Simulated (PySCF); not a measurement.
Polarisability and C₆ of Ra⁺ (radium, charge +1)

[Rn] 6d1, 2D determinant (an excited configuration). All numbers are calculated (PySCF 2.14, the spin-free X2C one-electron Hamiltonian (Gaussian nucleus), in aug-cc-pwCVTZ-X2C with one added diffuse shell each of s, p, d, f type (13s12p10d6f, 141 functions)). Coupled (time-dependent) response in atomic units; α is the mean over directions.

```csv
method,mean α (bohr³),"α xx, yy, zz",C₆ (like pair),S(−4)
UHF,116.5,"157.6, 157.6, 34.18",907.7,41420
```

S(−4) is the Cauchy moment in α(ω) = α(0) + S(−4) ω² + …

Spin-orbit coupling is absent.

α(iu) at UHF:

```
u (hartree)  α(iu) (bohr³)
          0          116.5
     0.0500          71.11
      0.100          45.86
      0.200          28.10
      0.300          20.57
      0.500          13.53
      0.750          9.200
       1.00          6.691
       1.50          4.029
       2.00          2.732
       3.00          1.539
       5.00         0.7055
```

A single London oscillator, α(iu) = α/(1 + u²/ω²), gives C₆ = (3/4) ω α². Matching the computed C₆ needs ω = 4 × 907.7 / (3 × 116.5²) = 0.0892 hartree.

For an ion, C₆ is the dispersion term alone; charge-induced terms of lower order in 1/R come first.

The components differ because the open shell of this determinant is not spherical; for a pure term their mean is the scalar polarisability.

Spin-orbit coupling, absent here, splits the open shell strongly.
